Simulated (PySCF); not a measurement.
Intended: C₆H₁₄, triplet, at the geometry of the source list (a higher spin typed on purpose: for a closed-shell molecule this is an excited state) (in this run its highest filled SCF level lies above zero, so its values depend strongly on the basis, on diffuse functions most of all), PySCF with MP2/STO-3G.

The PySCF input:
```python
from pyscf import gto, scf, mp

mol = gto.Mole()
mol.atom = '''
    C     2.833400    0.850300   -0.342400
    C     1.828800    0.001100    0.425600
    C     0.444400    0.031600   -0.217600
    C    -0.560100   -0.817000    0.558100
    C    -1.933300   -0.902400   -0.108400
    C    -2.666400    0.432100   -0.158600
    H     2.936200    0.490800   -1.364100
    H     2.509500    1.888300   -0.377900
    H     3.810900    0.813300    0.133200
    H     2.184400   -1.031300    0.468100
    H     1.755600    0.366400    1.452900
    H     0.098600    1.065800   -0.261400
    H     0.515500   -0.340400   -1.242900
    H    -0.674200   -0.409200    1.565700
    H    -0.158800   -1.829300    0.657100
    H    -1.817300   -1.290700   -1.123400
    H    -2.543100   -1.617700    0.449600
    H    -2.746700    0.860900    0.838000
    H    -3.670900    0.296200   -0.553900
    H    -2.146600    1.141200   -0.797500
'''
mol.basis = 'sto-3g'
mol.charge = 0
mol.spin = 2
mol.verbose = 4
mol.unit = 'Bohr'
mol.build()

mf = scf.UHF(mol)
mf.kernel()

pt = mp.MP2(mf)
pt.kernel()
print('E(MP2) = %.10f' % pt.e_tot)
```

What the program printed (banner, timings and long lists left out):

```
PySCF version 2.14.0

[INPUT] verbose = 4
[INPUT] num. atoms = 20
[INPUT] num. electrons = 50
[INPUT] charge = 0
[INPUT] spin (= nelec alpha-beta = 2S) = 2
[INPUT] symmetry False subgroup None
[INPUT] Mole.unit = Bohr
[INPUT] Symbol           X                Y                Z      unit          X                Y                Z       unit  Magmom
[...]
nuclear repulsion = 470.021859595011
number of shells = 32
number of NR pGTOs = 132
number of NR cGTOs = 44
basis = sto-3g
ecp = {}

******** <class 'pyscf.scf.uhf.UHF'> ********
method = UHF
initial guess = minao
damping factor = 0
level_shift factor = 0
DIIS = <class 'pyscf.scf.diis.CDIIS'>
diis_start_cycle = 1
diis_space = 8
diis_damp = 0
SCF conv_tol = 1e-09
SCF conv_tol_grad = None
SCF max_cycles = 50
direct_scf = True
direct_scf_tol = 1e-13
number electrons alpha = 26  beta = 24
Set gradient conv threshold to 3.16228e-05
init E= -257.07685868692

cycle= 1 E= -214.375478004227  delta_E= 42.7  |g|= 0.413  |ddm|= 12.3

cycle= 2 E= -214.43923581986  delta_E= -0.0638  |g|= 0.0891  |ddm|= 1.59

cycle= 3 E= -214.444192901849  delta_E= -0.00496  |g|= 0.0289  |ddm|= 0.588

cycle= 4 E= -214.446592747531  delta_E= -0.0024  |g|= 0.0195  |ddm|= 0.354

cycle= 5 E= -214.44842151117  delta_E= -0.00183  |g|= 0.0128  |ddm|= 0.411

cycle= 6 E= -214.449603791472  delta_E= -0.00118  |g|= 0.00908  |ddm|= 0.402

cycle= 7 E= -214.45044533143  delta_E= -0.000842  |g|= 0.00647  |ddm|= 0.476

cycle= 8 E= -214.450914632309  delta_E= -0.000469  |g|= 0.00498  |ddm|= 0.442

cycle= 9 E= -214.451303763646  delta_E= -0.000389  |g|= 0.00358  |ddm|= 0.564

cycle= 10 E= -214.451524351898  delta_E= -0.000221  |g|= 0.00248  |ddm|= 0.495

cycle= 11 E= -214.451617473543  delta_E= -9.31e-05  |g|= 0.00173  |ddm|= 0.304

cycle= 12 E= -214.451671280622  delta_E= -5.38e-05  |g|= 0.000886  |ddm|= 0.299

cycle= 13 E= -214.451679583018  delta_E= -8.3e-06  |g|= 0.000687  |ddm|= 0.0916

cycle= 14 E= -214.451683955793  delta_E= -4.37e-06  |g|= 0.000495  |ddm|= 0.0477

cycle= 15 E= -214.451687533117  delta_E= -3.58e-06  |g|= 0.000294  |ddm|= 0.0723

cycle= 16 E= -214.451688811908  delta_E= -1.28e-06  |g|= 0.000149  |ddm|= 0.0466

cycle= 17 E= -214.451689061279  delta_E= -2.49e-07  |g|= 8.29e-05  |ddm|= 0.0189

cycle= 18 E= -214.451689129983  delta_E= -6.87e-08  |g|= 5.94e-05  |ddm|= 0.0123

cycle= 19 E= -214.451689153879  delta_E= -2.39e-08  |g|= 4.36e-05  |ddm|= 0.00209

cycle= 20 E= -214.451689177177  delta_E= -2.33e-08  |g|= 2.8e-05  |ddm|= 0.00463

cycle= 21 E= -214.451689184025  delta_E= -6.85e-09  |g|= 1.79e-05  |ddm|= 0.00187

cycle= 22 E= -214.451689188419  delta_E= -4.39e-09  |g|= 6.96e-06  |ddm|= 0.00312

cycle= 23 E= -214.451689189204  delta_E= -7.85e-10  |g|= 2.05e-06  |ddm|= 0.00138

Extra cycle  E= -214.451689189218  delta_E= -1.33e-11  |g|= 1.78e-06  |ddm|= 4.51e-05
converged SCF energy = -214.451689189218  <S^2> = 2.0028976  2S+1 = 3.0019311

******** <class 'pyscf.mp.ump2.UMP2'> ********
nocc = (np.int64(26), np.int64(24)), nmo = (44, 44)
E(UMP2) = -214.646235490394  E_corr = -0.194546301176571
E(SCS-UMP2) = -214.648259492749  E_corr = -0.196570303531313
E_corr(same-spin) = -0.0425599129391219
E_corr(oppo-spin) = -0.15198638823745
E(MP2) = -214.6462354904
```

**Question.** Find the mistake and give the fix.

**Answer.** unit='Bohr' was typed over coordinates in ångström. The run ends without an error, but with the wrong result: -214.64624 Eh against -232.32284 Eh for the correct input (17.68 Eh). Signs: nuclear repulsion 470.02 Eh in place of 248.72 Eh; <S^2> 2.00 in place of 2.01; MP2 correlation energy -0.1945 Eh in place of -0.3261 Eh. Mend: drop the unit.
```diff
 mol.spin = 2
-mol.unit = 'Bohr'
 mol.build()
```
